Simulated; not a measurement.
The input:
Input:
```yaml
crystal:
  periodic: [false, false, false]
  atoms:
    - {symbol: Cl, position_ang: [0.00000000, 0.00000000, 0.00000000]}
basis:
  gaussian:
    orbitals: 6-311G__.json
hamiltonian:
  xc: b3lyp5
total_charge: -1
accuracy: high
```
The basis file holds 6-311G** in the JSON format of the Basis Set Exchange, with Cartesian d functions.

Question: Predict the number of basis functions from B3LYP5/6-311G**.

Answer: 27

Question: Estimate the total energy that B3LYP5/6-311G** returns for this input.

Answer: -460.2326 Eh

6-311G** has no diffuse functions, so it describes the outer density of an anion such as Cl⁻ poorly, and the energy falls when they are added.
